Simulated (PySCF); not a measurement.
The aim was a calculation of H₄BFO₃Si (SMILES OB(O)O[SiH2]F), singlet, at the geometry of the source list with PBE0/6-31G, IEF-PCM(water) (PySCF).

Input for PySCF:
```python
from pyscf import gto, scf, dft, solvent

mol = gto.M(
    atom='''
Si   -1.580400   -0.378900   -0.100600
F    -2.280700    0.454100   -1.276200
O    -0.131800    0.270600    0.069700
B     1.227200    0.291700    0.137900
O     1.857400    1.352400    0.679500
O     1.983600   -0.730500   -0.316200
H    -1.540400   -1.755700   -0.571000
H    -2.315800   -0.105000    1.119200
H     1.276800    2.047800    0.986100
H     1.504000   -1.446800   -0.728300
''',
    basis='6-31g',
    charge=0,
    spin=0,
    verbose=3,
)

mf = dft.RKS(mol)
mf.xc = 'pbe0'
mf.PCM()
mf.kernel()
```

Output, abridged:

```
converged SCF energy = -641.818859998392
```

### Question
Why isn't this the intended calculation, and what should change?

### Answer
mf.PCM() returns a new object, which wasn't kept. The run ends without an error, but with the wrong result: -641.81886 Eh against -641.84114 Eh for the correct input (13.98 kcal/mol). Mend: mf = mf.PCM().
```diff
 mf.xc = 'pbe0'
-mf.PCM()
+mf = mf.PCM()
+mf.with_solvent.method = 'IEF-PCM'
+mf.with_solvent.eps = 78.3553
 mf.kernel()
```
